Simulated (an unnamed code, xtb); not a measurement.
One start, two levels: GeCl(OH)3, start shape: square planar, trans Cl/O, O/O.

```xyz
8

Ge     0.0215     0.2453    -0.0833
Cl    -0.0936     1.8508    -1.5570
O     -1.7147     0.5603     0.3956
H     -2.3756     0.0551    -0.1032
O      0.1180    -1.0999     1.1514
H     -0.1320    -1.9773     0.8221
O      1.7578    -0.0697    -0.5622
H      2.4187     0.4355    -0.0634
```
Charge 0, spin multiplicity 1.

With GFN2-xTB (xtb 6.7.1) the first stationary point (minimum) lies 54.1 kcal/mol below the start; the intended bonds are there, in a shape that is tetrahedral; point group C3.

### Question
What does PBE0/def2-TZVP, restricted (unnamed code) give from the same start?

### Answer
The same connectivity: the first stationary point (minimum) lies 71.7 kcal/mol below the start; the intended bonds are there, in a shape that is tetrahedral; point group C3.
Distances (Å): Ge1–Cl2 2.148, Ge1–O3 1.747, Ge1–O5 1.747, Ge1–O7 1.747, O3–H4 0.961, O5–H6 0.961, O7–H8 0.961; angles (°): Cl2–Ge1–O3 109.9, Cl2–Ge1–O5 109.9, Cl2–Ge1–O7 109.8, O3–Ge1–O5 109.1, O3–Ge1–O7 109.1, O5–Ge1–O7 109.1, Ge1–O3–H4 113.1, Ge1–O5–H6 113.1, Ge1–O7–H8 113.1.  Bonds are judged by distance (1.2 times the sum of covalent radii, 1.32 for bridging hydrogen, 1.5 where pieces are held stiffly; atoms across a flat four-ring of two O, N, S or halogen bridges, and doubly bridged s-block atoms, are not joined).
